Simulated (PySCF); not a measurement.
Ga2(mu-Cl)2(H)4 (Cl2Ga2H4), SMILES [Cl][GaH2].[GaH2][Cl] (of the two monomers; the molecule is their bridged dimer), neutral, multiplicity 1.

Geometry optimised at B3LYP-D3(BJ)/def2-SVP. The isomer is the one that the SMILES or the coordinates give; other isomers of the formula were not compared.

Two levels are set side by side: TDA-PBE/def2-SVPD (PySCF) and TDA-PBE0/def2-SVPD (PySCF). Vertical, same geometry. The lowest singlet is HOMO→LUMO 100 % with PBE and HOMO→LUMO 98 % with the other functional; states are paired by order. Differences are taken from unrounded values.

```
quantity                              TDA-PBE0  TDA-PBE  TDA-PBE minus TDA-PBE0
------------------------------------  --------  -------  ----------------------
lowest singlet excitation (eV)            6.14     5.37                   -0.77
lowest triplet excitation (TDA) (eV)      5.85     5.20                   -0.66
```

Functionals without exact exchange tend to place singlet excitations lower, as here. Differences between two approximate levels are no errors against the true value.

Rough cost on one machine, each run with all the roots and properties that it gave: TDA-PBE0 against TDA-PBE about 3 times.
